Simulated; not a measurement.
Reaction (formal exchange of groups at the Si–Cl bond): `O[Si](O)(F)[SiH2]Cl` + `C=CCC=C` → `C=C[SiH2][Si](O)(O)F` + `C=CCCl`

Gas-phase electronic energies from the program, PBE0-D4/def2-TZVP geometries. CBS: MP2 limit from def2 TZ/QZ plus the TZ coupled-cluster correction, frozen cores. DFT in def2-TZVPP. B3LYP here is the variant with VWN-RPA as its local correlation; programs differ in this. One conformer a species, not always the lowest.

| level | ΔE (kJ/mol) |
| --- | --- |
| ωB97M-V | 123.4 |
| PBE | 117.8 |
| B3LYP | 122.6 |
| HF/def2-TZVPP | 135.0 |
| SCS-MP2/def2-TZVPP | 125.1 |
| SCS-MP2/def2-QZVPP | 126.7 |
| HF/CBS(def2) | 135.6 |
| MP2/CBS(def2) | 129.3 |

(1) What does CCSD(T)/CBS give? (Best estimate.)

Largest T1 diagnostic among the species: 0.013.

## Answers

(1) The program gave: +123.6 kJ/mol. The listed levels differ from it by -0.2, -5.8, -1.0, 11.4, 1.5, 3.1, 12.0, 5.7 kJ/mol.

From PBE to PBE0 (25 % exact exchange), in def2-TZVPP and without D4, ΔE moves by +6.1 kJ/mol. In def2-TZVPP, CCSD(T) changes the Hartree–Fock value by −13.6 kJ/mol (the triples alone add −3.1 kJ/mol) and MP2 changes it by −7.9 kJ/mol.

CCSD(T)/CBS has its own doubt, a few kJ/mol and more with outer-core shells, so smaller differences from it don't rank the levels.

Wall-clock times of runs on species here (9 to 14 atoms): PBE0-D4/def2-TZVPP single point (4 runs), 1.6 to 5.5 s each on 2 to 4 threads, plus one NVIDIA H100 GPU for one of the runs; PBE0-D4/def2-TZVP vibrational analysis (3 runs), 64 s to 2.7 min each on 4 threads. They ran on various AMD EPYC and Arm Neoverse processors. The hosts and some GPUs were shared, and the program was a development build.
